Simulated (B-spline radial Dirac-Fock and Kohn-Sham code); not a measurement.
X-ray scattering factor of Ge⁸⁺

System: germanium as Ge⁸⁺ in the configuration [Ar] 3d6.

Model: Dirac-Fock densities. Program: a radial B-spline solver. f₀ is the Fourier transform of the spherical electron density, S the Waller-Hartree incoherent function, and s = sin θ/λ. The electron scattering factor follows from the Mott-Bethe formula f_e = 0.023934 Å⁻¹·(Z − f₀)/s².

```csv
s (Å⁻¹),f₀,S,f_e (Å)
0,24.000,0.000,–
0.09,23.623,0.357,24.753
0.11,23.440,0.529,16.932
0.12,23.336,0.626,14.401
0.14,23.103,0.842,10.864
0.17,22.696,1.216,7.705
0.2,22.226,1.644,5.848
0.23,21.700,2.115,4.660
0.27,20.923,2.799,3.637
0.31,20.079,3.526,2.969
0.36,18.959,4.468,2.408
0.42,17.568,5.610,1.958
0.49,15.950,6.909,1.600
0.57,14.194,8.305,1.312
0.66,12.424,9.731,1.076
0.77,10.623,11.257,0.863
0.9,9.010,12.778,0.679
1.05,7.725,14.207,0.527
1.22,6.780,15.495,0.406
1.42,6.042,16.689,0.308
1.65,5.388,17.783,0.234
1.93,4.661,18.859,0.176
2.24,3.898,19.807,0.134
```

f₀ starts at the number of electrons, 24, and has fallen to half at s ≈ 0.69 Å⁻¹. The sum of ⟨r²⟩ over the electrons is 6.402 bohr². For an ion f_e diverges as s goes to zero, because of the net charge.

Values without a named source are computed, but for edge energies of neutral atoms, which are taken from tables.
